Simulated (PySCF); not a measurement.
The aim was a calculation of trigermane (H8Ge3), singlet, at a GFN2-xTB geometry with BLYP/STO-3G run with PySCF.

PySCF was given this input:
```python
from pyscf import gto, scf, dft

mol = gto.Mole()
mol.atom = '''
    Ge    1.90001561    0.78760798    0.01267175
    Ge    0.15905914   -0.82974910   -0.11782222
    Ge   -2.05434673    0.01685078    0.10147719
    H     3.27897541    0.21486417   -0.12015679
    H     1.80378477    1.84519785   -1.04687745
    H     1.90523439    1.54160056    1.30964904
    H     0.39427060   -1.90879813    0.91539890
    H     0.28126416   -1.60150252   -1.41267263
    H    -2.46127627    0.90549142   -1.03640104
    H    -2.24165164    0.85542957    1.33132862
    H    -3.11189834   -1.04299234    0.17727632
'''
mol.basis = 'sto-3g'
mol.verbose = 4
mol.unit = 'Bohr'
mol.build()

mf = dft.RKS(mol)
mf.xc = 'blyp'
mf.kernel()
```

The log (banner, timings and long lists left out):

```
PySCF version 2.14.0

[INPUT] verbose = 4
[INPUT] num. atoms = 11
[INPUT] num. electrons = 104
[INPUT] charge = 0
[INPUT] spin (= nelec alpha-beta = 2S) = 0
[INPUT] symmetry False subgroup None
[INPUT] Mole.unit = Bohr
[INPUT] Symbol           X                Y                Z      unit          X                Y                Z       unit  Magmom
[INPUT]  1 Ge     1.005444961204   0.416784194155   0.006705601322 AA    1.900015610000   0.787607980000   0.012671750000 Bohr   0.0
[INPUT]  2 Ge     0.084170472077  -0.439084314501  -0.062348833764 AA    0.159059140000  -0.829749100000  -0.117822220000 Bohr   0.0
[INPUT]  3 Ge    -1.087113472844   0.008917048762   0.053699416376 AA   -2.054346730000   0.016850780000   0.101477190000 Bohr   0.0
[INPUT]  4 H      1.735159062139   0.113701222207  -0.063584235005 AA    3.278975410000   0.214864170000  -0.120156790000 Bohr   0.0
[INPUT]  5 H      0.954521793689   0.976436651859  -0.553983689166 AA    1.803784770000   1.845197850000  -1.046877450000 Bohr   0.0
[INPUT]  6 H      1.008206620649   0.815779884694   0.693036426271 AA    1.905234390000   1.541600560000   1.309649040000 Bohr   0.0
[INPUT]  7 H      0.208639016456  -1.010092470643   0.484408236781 AA    0.394270600000  -1.908798130000   0.915398900000 Bohr   0.0
[INPUT]  8 H      0.148838583721  -0.847478636815  -0.747554162286 AA    0.281264160000  -1.601502520000  -1.412672630000 Bohr   0.0
[INPUT]  9 H     -1.302451311862   0.479165424148  -0.548439811742 AA   -2.461276270000   0.905491420000  -1.036401040000 Bohr   0.0
[INPUT] 10 H     -1.186230962709   0.452673833991   0.704508765950 AA   -2.241651640000   0.855429570000   1.331328620000 Bohr   0.0
[INPUT] 11 H     -1.646745684228  -0.551927777492   0.093810588580 AA   -3.111898340000  -1.042992340000   0.177276320000 Bohr   0.0

nuclear repulsion = 1431.95940915527
number of shells = 32
number of NR pGTOs = 186
number of NR cGTOs = 62
basis = sto-3g
ecp = {}

******** <class 'pyscf.dft.rks.RKS'> ********
method = RKS
initial guess = minao
damping factor = 0
level_shift factor = 0
DIIS = <class 'pyscf.scf.diis.CDIIS'>
diis_start_cycle = 1
diis_space = 8
diis_damp = 0
SCF conv_tol = 1e-09
SCF conv_tol_grad = None
SCF max_cycles = 50
direct_scf = True
direct_scf_tol = 1e-13
XC library pyscf.dft.libxc version 7.1.2
    S. Lehtola, C. Steigemann, M. J. T. Oliveira, and M. A. L. Marques,  SoftwareX 7, 1–5 (2018)
XC functionals = blyp
    A. D. Becke,  Phys. Rev. A 38, 3098 (1988)
    C. Lee, W. Yang, and R. G. Parr,  Phys. Rev. B 37, 785 (1988)
    B. Miehlich, A. Savin, H. Stoll, and H. Preuss,  Chem. Phys. Lett. 157, 200 (1989)
radial grids:
    Treutler-Ahlrichs [JCP 102, 346 (1995); DOI:10.1063/1.469408] (M4) radial grids

becke partition: Becke, JCP 88, 2547 (1988); DOI:10.1063/1.454033
pruning grids: <function nwchem_prune>
grids dens level: 3
symmetrized grids: False
atomic radii adjust function: <function treutler_atomic_radii_adjust>
small_rho_cutoff = 0
Set gradient conv threshold to 3.16228e-05
Initial guess from minao.
tot grids = 140384
init E= -6166.16638424543
  HOMO = -0.67500715005954  LUMO = -0.0556114912743219  gap/eV = 16.85461
cycle= 1 E= -6156.55370314061  delta_E= 9.61  |g|= 0.381  |ddm|= 8.29
  HOMO = -0.153026805317761  LUMO = 0.476980616605624  gap/eV = 17.14338
cycle= 2 E= -6156.58757961964  delta_E= -0.0339  |g|= 0.195  |ddm|= 2.64
  HOMO = -0.177762198960098  LUMO = 0.455856032301089  gap/eV = 17.24163
cycle= 3 E= -6156.59623107895  delta_E= -0.00865  |g|= 0.031  |ddm|= 0.825
  HOMO = -0.178822557700484  LUMO = 0.453072806947807  gap/eV = 17.19475
cycle= 4 E= -6156.59646756851  delta_E= -0.000236  |g|= 0.00464  |ddm|= 0.109
  HOMO = -0.178595138611338  LUMO = 0.453465044543219  gap/eV = 17.19923
cycle= 5 E= -6156.59647234094  delta_E= -4.77e-06  |g|= 0.000435  |ddm|= 0.0146
  HOMO = -0.178660389121281  LUMO = 0.453385600352445  gap/eV = 17.19885
cycle= 6 E= -6156.5964723768  delta_E= -3.59e-08  |g|= 2.38e-05  |ddm|= 0.00124
  HOMO = -0.178659058266354  LUMO = 0.45338919521528  gap/eV = 17.19891
cycle= 7 E= -6156.59647237695  delta_E= -1.51e-10  |g|= 2.77e-06  |ddm|= 0.00011
  HOMO = -0.178658604400764  LUMO = 0.453389386940076  gap/eV = 17.19890
Extra cycle  E= -6156.59647237697  delta_E= -2.73e-11  |g|= 1.46e-06  |ddm|= 1.62e-05
converged SCF energy = -6156.59647237697
```

Q: What went wrong, and how is it mended?

A: unit='Bohr' was typed over coordinates in ångström. The run ends without an error, but with the wrong result: -6156.59647 Eh against -6163.73479 Eh for the correct input (7.14 Eh). Signs: nuclear repulsion 1431.96 Eh in place of 757.76 Eh. Mend: drop the unit.
```diff
 mol.basis = 'sto-3g'
-mol.unit = 'Bohr'
 mol.build()
```
